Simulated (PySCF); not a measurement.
**Highest orbital energy against ionisation energy along the noble gases**

Calculated with PySCF 2.14, no spin-orbit coupling. Each cell gives −ε(HOMO) / ΔSCF in eV; NIST values include spin-orbit coupling, (s) semi-empirical, (t) theoretical.

| species | UHF | LDA | PBE | PBE0 | r2SCAN | NIST (lowest levels) |
| --- | --- | --- | --- | --- | --- | --- |
| Ne⁺ (aug-cc-pwCVDZ, non-relativistic) | 42.110 / 39.302 | 31.320 / 41.511 | 31.295 / 41.201 | 34.275 / 41.058 | 32.110 / 41.192 | 40.963 |
| Ar⁺ (aug-cc-pwCVDZ, non-relativistic) | 27.591 / 26.391 | 21.597 / 27.853 | 21.539 / 27.620 | 23.326 / 27.628 | 21.986 / 27.695 | 27.630 |
| Kr⁺ (aug-cc-pwCVDZ-PP with ECP10MDF, ECP) | 24.162 / 23.242 | 19.098 / 24.555 | 18.969 / 24.259 | 20.535 / 24.308 | 19.410 / 24.405 | 24.360 |
| Xe⁺ (aug-cc-pwCVDZ-PP with ECP28MDF, ECP) | 20.826 / 20.102 | 16.730 / 21.389 | 16.563 / 21.074 | 17.894 / 21.122 | 16.922 / 21.142 | 20.975 (s) |
| Rn⁺ (aug-cc-pwCVDZ-PP with ECP60MDF, ECP) | 19.525 / 18.869 | 15.785 / 20.187 | 15.581 / 19.845 | 16.826 / 19.883 | 15.897 / 19.842 | 18.99 ± 0.06 (t) |

**Question.** How far is −ε(HOMO) from ΔSCF on average for each method, and why?

**Answer.** UHF 1.26 eV; LDA -6.19 eV; PBE -6.01 eV; PBE0 -4.23 eV; r2SCAN -5.59 eV. Hartree-Fock orbital energies lack relaxation and so exceed the ΔSCF value; semilocal functionals have convex E(N) from self-interaction, so their HOMO lies far too high; exact exchange moves hybrids part of the way back.
